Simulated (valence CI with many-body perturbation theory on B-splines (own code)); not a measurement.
E1 transitions of Cm91+

Calculated by configuration interaction combined with many-body perturbation theory (CI+MBPT): three valence electrons over a frozen Dirac-Fock core [He], a basis of 11 s, 11 p, 10 d, 8 f, 5 g, 2 h functions for each j, with the one-electron correlation potential Σ1, the two-electron term Σ2, the three-electron term Σ3, Breit, model QED; selected CI, second order for the rest, scaled by the run's own slope (own B-spline code, finite nucleus).

No measured spectrum was set against this ion. As an estimate, large intervals hold to a few tenths of a per cent, small ones and those within an open d or f shell to about a per cent.

Lines 201 to 250 of 558 in falling wavelength, among levels below 255180 × 10³ cm⁻¹, chosen from the strongest by gf and those to the six lowest levels. Wavelengths and rates use the calculated energies. Electric multipoles are in the length gauge, E1 and E2 with the static RPA response of the core. Weak lines are less certain than strong ones. Lines between different terms over intervals too small for the method are left out, as are lines whose strength nearly cancels. The highest levels of a list are the least certain.

Levels are named by their leading jj configuration (3d3/2^4 stands for four electrons in 3d with j = 3/2), which in mixed levels can hold well under half, so a name can repeat and another be missing. Letters in brackets count levels of one name in rising energy.

```csv
λ vac (Å),Upper,Lower,A (s⁻¹),S (a.u.) with core polarisation,S without
4.422,(2s 2p1/2 5f5/2) J=5/2 [b],(2s 2p1/2 4d3/2) J=5/2,2.88e+13,7.37e-03,7.38e-03
4.401,(2s 2p1/2 5d5/2) J=7/2,(2s 2p1/2 4p3/2) J=5/2,6.62e+13,2.23e-02,2.23e-02
4.401,(2p1/2^2 5d5/2) J=5/2,(2p1/2^2 4p3/2) J=3/2,1.00e+14,2.52e-02,2.52e-02
4.394,(2s 2p1/2 5d5/2) J=5/2 [b],(2s 2p1/2 4p3/2) J=3/2 [b],7.01e+13,1.76e-02,1.76e-02
4.393,(2s 2p1/2 5d5/2) J=3/2,(2s 2p1/2 4p3/2) J=1/2,7.05e+13,1.18e-02,1.18e-02
4.393,(2s 2p1/2 5d5/2) J=5/2 [a],(2s 2p1/2 4p3/2) J=3/2 [a],9.62e+13,2.42e-02,2.42e-02
4.393,(2s 2p1/2 5d5/2) J=3/2,(2s 2p1/2 4p3/2) J=3/2 [b],1.94e+13,3.25e-03,3.25e-03
4.385,(2s^2 5d5/2) J=5/2,(2s^2 4p3/2) J=3/2,9.09e+13,2.27e-02,2.27e-02
4.381,(2s 2p1/2 5d5/2) J=7/2,(2p1/2 2p3/2 3d5/2) J=5/2 [a],2.89e+13,9.58e-03,9.58e-03
4.032,(2s 2p1/2 5p1/2) J=3/2,(2s 2p1/2 4s) J=1/2 [b],2.64e+13,3.42e-03,3.42e-03
4.024,(2p1/2^2 5p1/2) J=1/2,(2p1/2^2 4s) J=1/2,6.74e+13,4.33e-03,4.33e-03
4.017,(2s 2p1/2 5p1/2) J=1/2 [a],(2s 2p1/2 4s) J=1/2 [a],6.65e+13,4.26e-03,4.26e-03
4.017,(2s 2p1/2 5p1/2) J=3/2,(2s 2p1/2 4s) J=3/2,3.33e+13,4.26e-03,4.26e-03
4.008,(2s^2 5p1/2) J=1/2,(2s^2 4s) J=1/2,6.83e+13,4.34e-03,4.34e-03
4.005,(2s 2p1/2 5p1/2) J=1/2 [b],(2s 2p1/2 4s) J=3/2,5.75e+13,3.65e-03,3.65e-03
3.700,(2s 2p1/2 5d3/2) J=3/2 [b],(2s 2p1/2 4p1/2) J=1/2 [b],3.22e+13,3.22e-03,3.22e-03
3.699,(2s 2p1/2 5d3/2) J=1/2,(2s 2p1/2 4p1/2) J=1/2 [b],4.92e+13,2.46e-03,2.46e-03
3.686,(2p1/2^2 5d3/2) J=3/2,(2p1/2^2 4p1/2) J=1/2,5.78e+13,5.71e-03,5.71e-03
3.683,(2s 2p1/2 5d3/2) J=3/2 [a],(2s 2p1/2 4p1/2) J=1/2 [a],5.66e+13,5.58e-03,5.58e-03
3.683,(2s^2 5d3/2) J=3/2,(2s^2 4p1/2) J=1/2,5.15e+13,5.07e-03,5.07e-03
3.681,(2s 2p1/2 5d3/2) J=5/2,(2s 2p1/2 4p1/2) J=3/2,5.81e+13,8.57e-03,8.57e-03
3.678,(2s 2p1/2 5d3/2) J=3/2 [b],(2s 2p1/2 4p1/2) J=3/2,2.54e+13,2.49e-03,2.49e-03
3.643,(2s 2p1/2 5p3/2) J=5/2,(2s 2p1/2 4s) J=3/2,2.14e+13,3.07e-03,3.06e-03
2.378,(2p1/2^2 4s) J=1/2,(2p1/2^2 3p3/2) J=3/2,1.61e+14,2.13e-03,2.13e-03
2.376,(2s 2p1/2 4p1/2) J=3/2,(2s 2p1/2 3d3/2) J=5/2,6.83e+13,1.81e-03,1.81e-03
2.372,(2s 2p1/2 4s) J=3/2,(2s 2p1/2 3p3/2) J=3/2 [b],5.70e+13,1.50e-03,1.50e-03
2.369,(2s 2p1/2 4s) J=1/2 [a],(2s 2p1/2 3p3/2) J=3/2 [a],2.54e+14,3.33e-03,3.33e-03
2.369,(2s 2p1/2 4s) J=1/2 [b],(2s 2p1/2 3p3/2) J=1/2,1.15e+14,1.51e-03,1.51e-03
2.368,(2s 2p1/2 4s) J=3/2,(2s 2p1/2 3p3/2) J=5/2,1.85e+14,4.84e-03,4.84e-03
2.367,(2s 2p1/2 4s) J=1/2 [b],(2s 2p1/2 3p3/2) J=3/2 [b],1.48e+14,1.94e-03,1.94e-03
2.367,(2s^2 4s) J=1/2,(2s^2 3p3/2) J=3/2,2.73e+14,3.57e-03,3.57e-03
2.305,(2s 2p3/2^2) J=5/2,(2s^2 2p3/2) J=3/2,4.49e+13,1.63e-03,1.63e-03
2.296,(2p3/2^2 3s) J=5/2,(2s 2p3/2 3s) J=3/2 [b],1.17e+14,4.21e-03,4.21e-03
2.294,(2p3/2^2 3p1/2) J=5/2,(2s 2p3/2 3p1/2) J=3/2 [b],1.35e+14,4.83e-03,4.83e-03
2.293,(2p3/2^2 3p1/2) J=3/2,(2s 2p3/2 3p1/2) J=1/2,1.14e+14,2.72e-03,2.72e-03
2.289,(2p1/2 2p3/2^2) J=3/2,(2s 2p1/2 2p3/2) J=1/2,1.15e+14,2.73e-03,2.73e-03
2.288,(2p1/2 2p3/2^2) J=3/2,(2s 2p1/2 2p3/2) J=3/2 [b],1.38e+13,3.27e-04,3.27e-04
2.283,(2p3/2^2 3s) J=3/2,(2s 2p3/2 3s) J=1/2,1.13e+14,2.66e-03,2.66e-03
2.280,(2p1/2 2p3/2^2) J=5/2,(2s 2p1/2 2p3/2) J=3/2 [b],1.42e+14,4.99e-03,5.00e-03
2.276,(2p1/2 2p3/2 3p3/2) J=3/2 [a],(2s 2p1/2 3p3/2) J=3/2 [b],6.45e+13,1.50e-03,1.50e-03
2.272,(2p1/2 2p3/2 3d5/2) J=5/2 [a],(2s 2p1/2 3d5/2) J=5/2 [b],6.22e+13,2.16e-03,2.16e-03
2.271,(2p1/2 2p3/2 3p3/2) J=7/2,(2s 2p1/2 3p3/2) J=5/2,1.21e+14,5.60e-03,5.61e-03
2.270,(2p1/2 2p3/2 3s) J=3/2 [b],(2s 2p1/2 3s) J=1/2 [b],1.07e+14,2.48e-03,2.48e-03
2.270,(2p3/2^3) J=3/2,(2s 2p3/2^2) J=3/2,2.86e+14,6.60e-03,6.61e-03
2.270,(2p3/2^3) J=3/2,(2s 2p3/2^2) J=1/2,6.90e+13,1.59e-03,1.59e-03
2.268,(2p1/2 2p3/2 3d5/2) J=9/2,(2s 2p1/2 3d5/2) J=7/2,9.08e+13,5.23e-03,5.24e-03
2.267,(2p1/2 2p3/2 3d3/2) J=5/2 [a],(2s 2p1/2 3d3/2) J=5/2,7.52e+13,2.59e-03,2.60e-03
2.267,(2s 2p1/2 4p3/2) J=3/2 [b],(2s 2p1/2 3d5/2) J=5/2 [b],6.06e+13,1.39e-03,1.40e-03
2.267,(2p1/2 2p3/2 3d5/2) J=3/2 [a],(2s 2p1/2 3d5/2) J=3/2,6.26e+13,1.44e-03,1.44e-03
2.265,(2p1/2 2p3/2 3d5/2) J=5/2 [a],(2s 2p1/2 3d5/2) J=7/2,6.49e+13,2.23e-03,2.24e-03
```

The run behind this took 73 s of wall time on one thread of Arm Neoverse V2. The host was shared, so the time is rough.
